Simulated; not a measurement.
Results of a calculation; reference values are marked as such.
Fractional charge and spin in the 7s shell of actinium: the spin-up occupation runs from 0 to 1 and the spin-down occupation from 0 to 1; the fullest corner is Ac+, [Rn] 7s(up 1, down 1). Level of theory: scalar-relativistic Kohn-Sham, PBEsol, spin-polarised, spherical densities, finite nucleus; Fermi nuclear charge, rms radius of each element as measured or else 0.836 A^(1/3) + 0.57 fm (a radial shooting solver on a logarithmic mesh with Libxc functionals). Energy (eV) minus the two flat planes that join the four corners (they meet along the diagonal where the two added fractions sum to one electron); zero is where a piecewise linear energy would lie.

\begin{tabular}{lrrr}
down \ up & 0 & 0.5 & 1 \\ \hline
0 & 0.000 & -0.652 & 0.000 \\
0.5 & -0.652 & 0.221 & -0.609 \\
1 & 0.000 & -0.609 & 0.000 \\
\end{tabular}

Corners above the fullest one (they belong to Ac2+ and the next ion): (up 1, down 0) 11.744 eV, (up 0, down 1) 11.744 eV, (up 0, down 0) 29.408 eV. With half an added electron in each spin the energy lies 0.221 eV from the planes (fractional-spin error, the static-correlation error of a stretched bond), and with half an added electron in spin up alone -0.652 eV (fractional-charge error). For a frontier s shell over closed shells the exact functional lies on the planes.

Time and hardware: 6 timed runs behind this took 0.24 to 2.8 s of wall time each (median 0.24 s), on one thread (processor not recorded).
